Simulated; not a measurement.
Coherent X-ray form factor from a spherical all-electron density. All-electron calculation, Dirac Kohn-Sham, PBE, spin-unpolarised, spherical densities, finite nucleus; Fermi nuclear charge, rms radius of each element as measured or else 0.836 A^(1/3) + 0.57 fm. Program: a radial shooting solver on a logarithmic mesh with Libxc functionals.

| sin(theta)/lambda (1/angstrom) | f0 (electrons) |
|---|---|
| 0.05 | 92.996 |
| 0.1 | 90.203 |
| 0.15 | 86.160 |
| 0.2 | 81.496 |
| 0.25 | 76.726 |
| 0.3 | 72.178 |
| 0.4 | 64.234 |
| 0.5 | 57.775 |
| 0.6 | 52.411 |
| 0.8 | 43.881 |
| 1 | 37.418 |
| 1.25 | 31.187 |
| 1.5 | 26.187 |
| 2 | 18.990 |

The species is in the configuration that NIST lists as its ground one. Which atom or ion scatters so?

Answer. The curium ion Cm2+, [Rn] 5f8. Extrapolating in s^2 from the first two rows gives f0(0) = 93.9, near the electron count 94; among species with that count, the fall with angle is slower the higher Z, and the table is that of Z = 96; from so few rows the species is fixed only to a neighbour or two.

Run time: the calculation behind this took 0.21 s of wall time on one thread (processor not recorded).
